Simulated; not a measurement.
Trial structure: C2H8F2Si2 (intended: SMILES F[SiH2]CC[SiH2]F), torsions set: F1-Si2-C3-C4 = 60 deg, Si2-C3-C4-Si5 = 0 deg, C3-C4-Si5-F6 = 60 deg.

```xyz
14

F      1.9256    -0.5814     1.0578
Si     1.2816     0.8853     0.5308
C      0.3493     0.6253    -1.0809
C     -0.8090    -0.3681    -0.9441
Si    -0.9799    -1.0541     0.7978
F     -1.2584     0.2081     1.8809
H      0.3797     1.4255     1.5579
H      2.3738     1.8434     0.3059
H      1.0755     0.2256    -1.8197
H     -0.0164     1.6035    -1.4591
H     -1.7577     0.1562    -1.1853
H     -0.6923    -1.2070    -1.6627
H      0.2425    -1.7737     1.1826
H     -2.1141    -1.9887     0.8379
```
Charge 0, spin multiplicity 1.

**Question.** What does the optimisation end at, by PBE/def2-TZVP, restricted as run?

**Answer.** After 22 energy evaluations the energy has fallen by 0.87 eV and the intended bonds are there. The end point (C2): minimum. The set torsions now read 54, 72, 54°.

Final geometry:
```xyz
14

F      2.7357    -0.4119    -0.1418
Si     1.7691     0.8268     0.2750
C      0.2189     0.7629    -0.7806
C     -0.5709    -0.5659    -0.7701
Si    -1.5260    -0.9628     0.7957
F     -2.5096     0.2854     1.1376
H      1.4859     0.6842     1.7344
H      2.5173     2.0942     0.0176
H      0.5347     1.0043    -1.8105
H     -0.4253     1.6033    -0.4665
H     -1.3072    -0.5720    -1.5926
H      0.0993    -1.4209    -0.9697
H     -0.6418    -1.1565     1.9836
H     -2.3799    -2.1711     0.5875
```

Another start of this set ends 0.052 eV lower at this level (same bonds; that end against this one: another conformation, C–C–Si–F torsions 180° against 54°; C2h). Bonds are judged by distance (1.2 times the sum of covalent radii, 1.32 for bridging hydrogen, 1.5 where pieces are held stiffly; atoms across a flat four-ring of two O, N, S or halogen bridges, and doubly bridged s-block atoms, are not joined).
